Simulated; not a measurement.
Basis-set series for CH5AlOSe, SMILES `[AlH2][O]C[SeH]`. Total charge 0; spin multiplicity 1. Geometry: relaxed with PBE0-D4/def2-TZVP. It is one conformer, not always the lowest.

```tsv
functional	basis	functions	energy (Eh)	HOMO (eV)	LUMO (eV)
PBE0-D4	def2-TZVPP	222	-2759.88080	-7.62	-0.98
PBE0-D4	def2-QZVPP	423	-2759.94578	-7.63	-1.05
ωB97M-V	def2-TZVPP	222	-2760.20243	-9.87	0.85
ωB97M-V	def2-QZVPP	423	-2760.26531	-9.89	0.64
```

Problem. Give the rows for def2-SVP. (Best estimate.)

Solution. The program gave:
```csv
functional,basis,functions,energy (Eh),HOMO (eV),LUMO (eV)
PBE0-D4,def2-SVP,103,-2759.36426,-7.54,-0.83
ωB97M-V,def2-SVP,103,-2759.68282,-9.76,1.15
```

Positive LUMOs are unbound and depend on the basis. Scalar relativity is left out up to krypton.

Wall times of runs on this molecule (9 atoms): PBE0-D4/def2-SVP single point, 1.3 s; PBE0-D4/def2-TZVP vibrational analysis, 2 min. They ran on 4 threads of Intel Xeon Platinum 8259CL. The hosts were shared with other jobs. The program was a development build.
